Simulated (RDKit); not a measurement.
Job for RDKit: UFF on As4S4 (SMILES S1[As]2S[As]3S[As]2S[As]13).

```python
from rdkit import Chem
from rdkit.Chem import AllChem, rdDetermineBonds

blocks = [
'''8

As    0.33206314    0.92742768   -1.71949157
As   -1.39910902   -0.92743538   -1.05326905
S    -0.00000070    2.35454488    0.00000024
S     2.19750478    0.00001694   -0.84563673
As    1.39910942   -0.92743510    1.05326821
As   -0.33206236    0.92742797    1.71949197
S    -0.00000070   -2.35456392    0.00000034
S    -2.19750457    0.00001693    0.84563659
''',
]
mol = None
for b in blocks:
    f = Chem.MolFromXYZBlock(b)
    rdDetermineBonds.DetermineBonds(f, charge=0)
    mol = f if mol is None else Chem.CombineMols(mol, f)
Chem.SanitizeMol(mol)
print(Chem.MolToSmiles(Chem.RemoveHs(mol)))
ff = AllChem.UFFGetMoleculeForceField(mol, vdwThresh=100.0, ignoreInterfragInteractions=False)
e = ff.CalcEnergy()
print(f'UFF energy {e:.6f} kcal/mol')
```

Program output:

```
S1[As]2S[As]3S[As]2S[As]13
UFF energy 46.237628 kcal/mol
```

The run finished.

Cost: very roughly 0.03 core-seconds.
